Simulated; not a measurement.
Input:

Input:
```yaml
crystal:
  periodic: [false, false, false]
  atoms:
    - {symbol: As, position_ang: [0.00000000, 0.00000000, 0.00000000]}
basis:
  gaussian:
    orbitals: def2-TZVPD
hamiltonian:
  xc: {name: revPBE}
magnetization: {spin_polarized: true, initial_magnetization: 3}
scf: {lower_state_search: full}
```

Which total energy does the run end on?

-2235.63396 Eh (revPBE/def2-TZVPD). The basis has 54 functions.
